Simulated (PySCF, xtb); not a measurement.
C₃H₇ClSi, SMILES C[SiH2]/C=C/Cl. The values are those of a single conformer.

Harmonic wavenumbers (cm⁻¹) from GFN2-xTB (xtb) at its own minimum, in rising order: 40, 106, 119, 184, 231, 311, 458, 567, 668, 700, 739, 758, 775, 784, 827, 848, 992, 1176, 1257, 1370, 1482, 1485, 1633, 2216, 2237, 3035, 3036, 3045, 3054, 3076.

What does PBE-D3(BJ)/def2-SVP in PySCF 2.14.0 give at its own minimum? (Estimate from the structure and the level; the computed values follow.)

70, 121, 144, 197, 250, 322, 473, 627, 662, 702, 766, 777, 804, 857, 875, 907, 940, 1130, 1214, 1252, 1383, 1385, 1592, 2145, 2153, 2978, 3078, 3083, 3086, 3116. Paired by order, the mean absolute difference is 44 cm⁻¹ and the zero-point energies are 53.2 and 53.0 kcal/mol.
